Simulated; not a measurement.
Starting geometry of a relaxation: CH6F2Si2 (intended: SMILES C[SiH2][SiH](F)F), torsions set: C1-Si2-Si3-F4 = 60 deg, H6-C1-Si2-Si3 = 180 deg.

```xyz
11

C     -1.5193     0.0331     0.7398
Si    -0.3040    -0.6068    -0.5237
Si     1.6338     0.4796    -0.3000
F      2.2431     0.2236     1.2511
F      2.7343    -0.0988    -1.4390
H     -2.4830    -0.5052     0.6307
H     -1.6813     1.1188     0.5796
H     -1.1149    -0.1344     1.7591
H     -0.8382    -0.3829    -1.8750
H     -0.0868    -2.0452    -0.3105
H      1.4163     1.9182    -0.5121
```
Charge 0, spin multiplicity 1.

Task: Describe the outcome of relaxing it with PBE0/def2-TZVP, restricted as run.

Result: After 10 energy evaluations the energy has fallen by 9.33 kcal/mol and the intended bonds are there. The end point (C1): minimum. The set torsions now read 58, -180°.

Final geometry:
Distances (Å): C1–Si2 1.876, C1–H6 1.092, C1–H7 1.092, C1–H8 1.092, Si2–Si3 2.345, Si2–H9 1.490, Si2–H10 1.489, Si3–F4 1.597, Si3–F5 1.595, Si3–H11 1.484; angles (°): Si2–C1–H6 110.4, Si2–C1–H7 111.1, Si2–C1–H8 110.8, H6–C1–H7 108.1, H6–C1–H8 108.2, H7–C1–H8 108.2, C1–Si2–Si3 111.1, C1–Si2–H9 110.8, C1–Si2–H10 111.1, Si3–Si2–H9 107.4, Si3–Si2–H10 108.1, H9–Si2–H10 108.2, Si2–Si3–F4 109.6, Si2–Si3–F5 110.2, Si2–Si3–H11 116.3, F4–Si3–F5 106.8, F4–Si3–H11 106.6, F5–Si3–H11 106.9.

Another start of this set ends 0.26 kcal/mol lower at this level (same bonds; that end against this one: another conformation, C–Si–Si–F torsions 58° against 58/175°; Cs). Bonds are judged by distance (1.2 times the sum of covalent radii, 1.32 for bridging hydrogen, 1.5 where pieces are held stiffly; atoms across a flat four-ring of two O, N, S or halogen bridges, and doubly bridged s-block atoms, are not joined).
